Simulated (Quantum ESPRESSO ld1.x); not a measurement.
Results of a calculation; reference values are marked as such.
Species: Md I. Configuration: [Rn] 5f13 7s1 7p1 (not the ground configuration).

Code: ld1.x of Quantum ESPRESSO 7.5. Model: non-relativistic Kohn-Sham, LDA (Slater exchange, Perdew-Zunger correlation), spin-polarised, spherical densities, point nucleus; open shells are filled with parallel spins first; relativity is left out, which matters for an element this heavy.

Energy parts (hartree):
total: -32024.6915
kinetic: 32016.6691
electron-nucleus: -76024.9503
Hartree: 12480.6454
exchange-correlation: -497.0556

Orbitals (lengths in bohr, moments of r in powers of bohr; r(90%) holds 90 % of the orbital's charge):
orbital,occ.,eigenvalue (hartree),r(90%),<r>
1s up,1,-4478.88,0.0266,0.01497
1s down,1,-4478.88,0.0266,0.01497
2s up,1,-791.522,0.0955,0.06242
2s down,1,-791.521,0.0955,0.06242
2p up,3,-768.420,0.0847,0.05257
2p down,3,-768.419,0.0847,0.05257
3s up,1,-205.376,0.224,0.1543
3s down,1,-205.369,0.224,0.1543
3p up,3,-193.795,0.217,0.1459
3p down,3,-193.788,0.217,0.1459
3d up,5,-172.081,0.194,0.1259
3d down,5,-172.076,0.194,0.1259
4s up,1,-54.0655,0.460,0.3240
4s down,1,-54.0613,0.460,0.3240
4p up,3,-48.5353,0.462,0.3218
4p down,3,-48.5309,0.462,0.3218
4d up,5,-38.1535,0.462,0.3147
4d down,5,-38.1487,0.462,0.3147
4f up,7,-23.6099,0.451,0.2955
4f down,7,-23.6035,0.451,0.2954
5s up,1,-11.7132,0.918,0.6522
5s down,1,-11.6914,0.918,0.6520
5p up,3,-9.44191,0.957,0.6744
5p down,3,-9.41960,0.957,0.6743
5d up,5,-5.39505,1.06,0.7340
5d down,5,-5.37203,1.06,0.7339
6s up,1,-1.51464,2.15,1.502
6s down,1,-1.50043,2.15,1.503
6p up,3,-0.90595,2.49,1.708
6p down,3,-0.89299,2.48,1.707
5f up,7,-0.59948,1.57,0.9962
5f down,6,-0.57767,1.58,0.9981
7s up,1,-0.15983,6.43,4.398
7s down,0,-0.12080,6.63,4.453
7p up,1,-0.07682,8.32,5.649
7p down,0,-0.04211,9.69,6.338

The highest occupied level is 7p up at -2.090 eV. The configuration is held as typed, so some empty levels lie below it. The density falls to 0.001 e/bohr^3 at r = 5.47 bohr. Spin moment in Bohr magnetons: 3.

Time and hardware: the run behind this needed 1.2 s of wall time on one thread (processor not recorded).
